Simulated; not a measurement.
Values are calculated unless marked as measured or tabulated.
Species: At69+. Configuration: [Ne] 3s2 3p4. Code: a radial shooting solver on a logarithmic mesh with Libxc functionals. Model: scalar-relativistic Kohn-Sham, BLYP, spin-polarised, spherical densities, point nucleus; open shells are filled with parallel spins first (spin-orbit coupling, left out, can overturn this in heavy ions).

Unscreened Slater integrals over Kohn-Sham orbitals (cm^-1). They are taken over the spin-up orbitals.

F0(3p,3p): 1276900
F2(3p,3p): 635730
F0(3p,3s): 1272300
G1(3p,3s): 825650
F0(3p,2p): 1690300
F2(3p,2p): 439860
G0(3p,2p): 177710
G2(3p,2p): 196950
F0(3s,3s): 1271000
F0(3s,2p): 1659100
G1(3s,2p): 176690
F0(2p,2p): 3441900
F2(2p,2p): 1622400

Derived for the open shells (J is the average intra-shell exchange parameter used in DFT+U). 3p: J = F2/5 = 127100 cm^-1.

Time and hardware: the calculation behind this needed 0.12 s (wall time) on one thread (processor not recorded).
